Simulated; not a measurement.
PBE against B3LYP (VWN5) for Al(Me)Cl, multiplicity 2. Each level is taken at its own relaxed geometries (where no basis is named, def2-TZVP; DFT functionals carry a dispersion term only where D3 is named).

The structure compared is the lowest at B3LYP (VWN5) among those that both levels reach and that pass the checks made (modes over 15 cm⁻¹, clear bonding, no singlet with degenerate open orbitals and, where defined, T1 under 0.022 for singlets or 0.03 for open shells and <S²> within 0.1 of the pure value). Its geometry at B3LYP (VWN5):

```xyz
6

Al    -0.9784    -0.0412    -0.9821
C      0.7086    -0.0064     0.0466
H      0.7437     0.9115     0.6410
H      1.5917    -0.0508    -0.5914
H      0.7230    -0.8567     0.7350
Cl    -2.7886     0.0437     0.1510
```
Charge 0, spin multiplicity 2.

```csv
quantity,PBE,B3LYP (VWN5),PBE − B3LYP (VWN5)
mean Cl–Al bond (Å),2.141,2.137,+0.003
mean C–Al bond (Å),1.980,1.976,+0.004
mean C–H bond (Å),1.100,1.093,+0.007
highest mode (cm⁻¹),3072,3116,-44
harmonic zero-point energy (kcal/mol),22.10,22.63,-0.53
```

The ab initio and DFT runs are unrestricted. Only some starts were tried; other isomers or loose complexes may lie lower. Modes are matched by rank, not by symmetry. 

B3LYP (VWN5) is itself an approximate functional, so these are differences between two approximations. Differences are taken before rounding.
Like structures have the same bonds, angles within 12° and torsions within 30°; open shells and d-metal species must also agree within 0.045 Å and 12 % in the top mode, and such a diatomic may not be both longer by over 0.015 Å and stiffer by over 3 % at one level, to screen out the grossest mismatches of electronic state.
Bonds are judged by distance (1.2 times the sum of covalent radii, 1.32 for bridging hydrogen, 1.5 where pieces are held stiffly; atoms across a flat four-ring of two O, N, S or halogen bridges, and doubly bridged s-block atoms, are not joined).
